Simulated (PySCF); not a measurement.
# At²⁺: ionisation energy

At²⁺ [Xe] 4f14 5d10 6s2 6p3 (4S) → At³⁺ [Xe] 4f14 5d10 6s2 6p2 (3P), as a difference of total energies. Computed with PySCF 2.14 in def2-QZVPPD with the def2 core potential (60 electrons), with scalar relativity through the core potential. Correlated levels: valence: 5s2 5p6 5d10 frozen. The calculations carry no spin-orbit coupling.

```
           method  ionisation energy (eV)
              UHF                  28.228
    MP2 (valence)                  28.633
SCS-MP2 (valence)                  28.518
   CCSD (valence)                  28.638
CCSD(T) (valence)                  28.660
```

Question: How much does correlation contribute at CCSD(T) (valence)?

Answer: 28.660 − (28.228) = 0.432 eV, measured against UHF.

Spin-orbit coupling is strong in these open shells (close to jj coupling). The scalar numbers leave it out and a first-order estimate fails, so it can dominate the gap to the real levels.

Errors of the correlated levels include the incompleteness of this basis and the frozen core.

For comparison: 26.58 ± 0.05 eV (semi-empirical (NIST evaluation); NIST Atomic Spectra Database, ionization energies).
